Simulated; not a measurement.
Cost and result up the ladder for nido-2,3-C2B4H8 (SiH3 for H, site a on B) (C2H10B4Si) (17 atoms). Total charge 0; singlet. Geometry: PBE-D4/def2-SVP.

| atom | x (Å) | y (Å) | z (Å) |
| --- | --- | --- | --- |
| B1 | -0.596 | -0.193 | -0.350 |
| B2 | 1.463 | -0.337 | 1.511 |
| B3 | 1.015 | -0.950 | -0.110 |
| B4 | 0.809 | 0.743 | 0.237 |
| C5 | -0.785 | 0.626 | 0.940 |
| C6 | 0.276 | 0.554 | 1.897 |
| Si7 | -1.643 | -0.038 | -2.058 |
| H8 | -1.512 | 1.452 | 1.007 |
| H9 | -2.714 | -1.096 | -2.160 |
| H10 | -0.778 | -0.167 | -3.287 |
| H11 | -2.331 | 1.304 | -2.116 |
| H12 | 2.560 | -0.389 | 2.010 |
| H13 | 1.698 | -1.527 | -0.918 |
| H14 | 1.322 | 1.716 | -0.253 |
| H15 | 0.347 | 1.327 | 2.679 |
| H16 | -0.246 | -1.462 | -0.130 |
| H17 | 1.117 | -1.561 | 1.100 |

The program on 4 threads of Arm Neoverse V1 on a shared host. Times are rough, and most runs start from the orbitals of an earlier one. CAM-B3LYP-D4/def2-TZVP serves as the yardstick here, not as an exact answer. Differences are given only for rows in sets of like size (and for xTB, whose basis is part of the method), since another set adds its own error. Binding counts from free atoms at the same level (B doublet, C triplet, Si triplet, H doublet; other spins of the atoms weren't run), without zero-point energy or a counterpoise term.

Correlated methods freeze 11 core orbitals. The rows differ in basis, and correlated rows in double-zeta sets carry the largest basis error. Another isomer (singlet) lies 0.04 eV lower at PBE0-D4/def2-TZVP; other spin states weren't run for this one.

Correlated methods converge slowly with the basis, most of all in double-zeta sets.

| level | functions | wall time |
| --- | --- | --- |
| PBE-D4/def2-SVP | 152 | 1.9 s |
| LDA (SPW92)/def2-TZVP | 283 | 2.5 s |
| PBE0-D4/def2-SVP | 152 | 2.6 s |
| PBE-D4/def2-TZVP (with forces) | 283 | 4.7 s |
| PBE0-D4/def2-TZVP | 283 | 6 s |
| MP2/def2-TZVP | 283 | 6 s |
| CAM-B3LYP-D4/def2-TZVP | 283 | 6.5 s |
| r2SCAN-D4/def2-TZVP | 283 | 8 s |
| CCSD(T)/def2-SVP | 152 | 28 s |

**Question.** Estimate what each level gives for the binding energy per atom (eV).

**Answer.** 
```json
{"level": "PBE-D4/def2-SVP", "binding energy per atom (eV)": "4.07", "difference from CAM-B3LYP-D4/def2-TZVP (eV)": "–"}
{"level": "LDA (SPW92)/def2-TZVP", "binding energy per atom (eV)": "4.48", "difference from CAM-B3LYP-D4/def2-TZVP (eV)": "0.53"}
{"level": "PBE0-D4/def2-SVP", "binding energy per atom (eV)": "4.04", "difference from CAM-B3LYP-D4/def2-TZVP (eV)": "–"}
{"level": "PBE-D4/def2-TZVP (with forces)", "binding energy per atom (eV)": "4.03", "difference from CAM-B3LYP-D4/def2-TZVP (eV)": "0.08"}
{"level": "PBE0-D4/def2-TZVP", "binding energy per atom (eV)": "4.00", "difference from CAM-B3LYP-D4/def2-TZVP (eV)": "0.05"}
{"level": "MP2/def2-TZVP", "binding energy per atom (eV)": "3.87", "difference from CAM-B3LYP-D4/def2-TZVP (eV)": "-0.08"}
{"level": "CAM-B3LYP-D4/def2-TZVP", "binding energy per atom (eV)": "3.95", "difference from CAM-B3LYP-D4/def2-TZVP (eV)": "0.00"}
{"level": "r2SCAN-D4/def2-TZVP", "binding energy per atom (eV)": "3.99", "difference from CAM-B3LYP-D4/def2-TZVP (eV)": "0.05"}
{"level": "CCSD(T)/def2-SVP", "binding energy per atom (eV)": "3.79", "difference from CAM-B3LYP-D4/def2-TZVP (eV)": "–"}
```
